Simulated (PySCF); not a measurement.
Compound: C3H11N3Si.
Atom-mapped SMILES: `[NH2:1][CH2:2][SiH:3]1[NH:4][CH2:5][CH2:6][NH:7]1`

Definitions: NICS(0) = −σiso at the ring centroid; NICS(1) = −σiso and NICS(1)zz = −σzz at ±1 Å along the ring normal z. Level: GIAO PBE0/pcSseg-1 (PySCF, non-relativistic, gas phase) on the PBE0-D3(BJ)/def2-SVP geometry, one conformer.

Ring bond lengths (Å), with Mayer bond orders in brackets: Si3–N4 1.740 (0.95), N4–C5 1.454 (0.97), C5–C6 1.529 (1.04), C6–N7 1.453 (0.97), N7–Si3 1.742 (0.97).

Q: What do the NICS probes read (ppm)?

A: 
```csv
ring,type,NICS(0),"NICS(1), two faces","NICS(1)zz, two faces",rms pucker (Å),"centre to ring atoms, mean (Å)"
Si3–N4–C5–C6–N7,5-membered ring with 2 N and Si; formal bonds all single,-7.8,-2.9 / -2.9,-3.4 / -2.7,0.16,1.33
```

Q: What can be read from them?

A: 
- Si3–N4–C5–C6–N7: mean NICS(1)zz -3.0 ppm, shielded. Si3, C5, C6 have four or more neighbours, and the NICS criterion for π rings isn't applied.

Q: What field does 14.1 T along the ring normal induce along that normal at the first NICS(1) probe listed for ring Si3–N4–C5–C6–N7, 1 Å off the ring?

A: NICSzz × B0 = -3.4 ppm × 14.1 T = -48 μT, against the applied field.

Q: Give the inner angles of the rings and the Hirshfeld charges of the ring atoms.

A: 
- Si3–N4–C5–C6–N7: Si3 92.4° (+0.395 e), N4 110.9° (-0.255 e), C5 106.1° (-0.026 e), C6 106.0° (-0.027 e), N7 110.7° (-0.257 e); sum 526.1° against 540° for a flat convex ring.

Q: How do the values depend on the level or the medium?

A: 
```csv
level,"NICS(0), Si3–N4–C5–C6–N7","mean NICS(1)zz, Si3–N4–C5–C6–N7"
"PBE0/pcSseg-1, gas",-7.8,-3.0
"WP04/pcSseg-1, gas",-7.5,-2.3
```

The geometry is the same throughout.

Wall time of the runs with 18 atoms in the input: WP04/pcSseg-1 NMR shielding, 21 s; PBE0/pcSseg-1 NMR shielding, 23 s. They ran on one thread of Arm Neoverse V1. This isn't a like-for-like benchmark. The hosts were shared, so the times are rough.
